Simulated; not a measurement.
Reactions of C₃H₁₀O₃Si₂ (`C=C[SiH](O)O[SiH](C)O`).

Gas-phase electronic energies from the program, PBE0-D4/def2-TZVP geometries. CBS: MP2 limit from def2 TZ/QZ plus the TZ coupled-cluster correction, frozen cores. This one scheme is used for every species, atoms too. No spin–orbit coupling; open shells (•) take unrestricted orbitals. Spin–orbit coupling would lower the free atoms: a little for C, O, Si. Elements past krypton have def2 core potentials. For I outer-core shells are correlated without core-valence functions, so the limit isn't a true one: a few kJ/mol of doubt a bond, and 10 to 20 or more in all where bonds break to atoms. Each species was taken in one conformer, which may not be the lowest.

```json
{"reaction": "`C=C[Si@@H](O)O[Si@@H](C)O` → 3 C• + 10 H• + 3 O• + 2 Si•", "MP2/CBS(def2) (eV)": "77.33", "CCSD/CBS(def2) (eV)": "74.83", "CCSD(T)/CBS(def2) (eV)": "75.88"}
{"reaction": "`C=C[Si@@H](O)O[Si@@H](C)O` + H–F → `C[Si@H](O)O[Si@@H](O)F` + ethylene", "MP2/CBS(def2) (eV)": "-1.61", "CCSD/CBS(def2) (eV)": "-1.67", "CCSD(T)/CBS(def2) (eV)": "-1.63"}
{"reaction": "`C=C[Si@@H](O)O[Si@@H](C)O` + HCl → `C=C[SiH](O)Cl` + `C[SiH](O)O`", "MP2/CBS(def2) (eV)": "0.18", "CCSD/CBS(def2) (eV)": "0.24", "CCSD(T)/CBS(def2) (eV)": "0.24"}
{"reaction": "`C=C[Si@@H](O)O[Si@@H](C)O` + H₂ → `C=C[SiH2]O` + `C[SiH](O)O`", "MP2/CBS(def2) (eV)": "1.29", "CCSD/CBS(def2) (eV)": "1.20", "CCSD(T)/CBS(def2) (eV)": "1.24"}
{"reaction": "`C=C[Si@@H](O)O[Si@@H](C)O` + H₂ → `C=C[SiH](O)O[SiH2]O` + CH₄", "MP2/CBS(def2) (eV)": "-0.11", "CCSD/CBS(def2) (eV)": "-0.19", "CCSD(T)/CBS(def2) (eV)": "-0.15"}
{"reaction": "`C=C[Si@@H](O)O[Si@@H](C)O` + H₂ → `C[SiH](O)O[SiH2]O` + ethylene", "MP2/CBS(def2) (eV)": "-0.04", "CCSD/CBS(def2) (eV)": "-0.14", "CCSD(T)/CBS(def2) (eV)": "-0.09"}
{"reaction": "`C=C[Si@@H](O)O[Si@@H](C)O` + `O[SiH](O)F` → `C[Si@H](O)O[Si@@H](O)F` + `C=C[SiH](O)O`", "MP2/CBS(def2) (eV)": "-0.04", "CCSD/CBS(def2) (eV)": "-0.04", "CCSD(T)/CBS(def2) (eV)": "-0.04"}
{"reaction": "`C=C[Si@@H](O)O[Si@@H](C)O` + HCl → `C[Si@@H](O)O[Si@H](O)Cl` + ethylene", "MP2/CBS(def2) (eV)": "-1.16", "CCSD/CBS(def2) (eV)": "-1.13", "CCSD(T)/CBS(def2) (eV)": "-1.12"}
{"reaction": "`C=C[Si@@H](O)O[Si@@H](C)O` → `[CH2]` (triplet) + `C=C[SiH](O)O[SiH2]O`", "MP2/CBS(def2) (eV)": "5.21", "CCSD/CBS(def2) (eV)": "4.95", "CCSD(T)/CBS(def2) (eV)": "5.07"}
{"reaction": "`C=C[Si@@H](O)O[Si@@H](C)O` + HI → `C=C[SiH](O)I` + `C[SiH](O)O`", "MP2/CBS(def2) (eV)": "0.26", "CCSD/CBS(def2) (eV)": "0.39", "CCSD(T)/CBS(def2) (eV)": "0.37"}
```

Largest T1 diagnostic: 0.012, for `C=C[SiH](O)O[SiH2]O`.

Wall times of runs on species here (2 to 18 atoms): PBE0-D4/def2-TZVP vibrational analysis (13 runs), 0.15 s to 4 min each on 2 to 4 threads; PBE0-D4/def2-TZVP relaxation (18 runs), 0.15 s to 2.8 min each on 2 to 4 threads, plus one NVIDIA H100 GPU for 5 of the runs. They ran on AMD EPYC 7R13 or Arm Neoverse V2 (where recorded). Some hosts and some GPUs were shared with other jobs. The program was a development build.
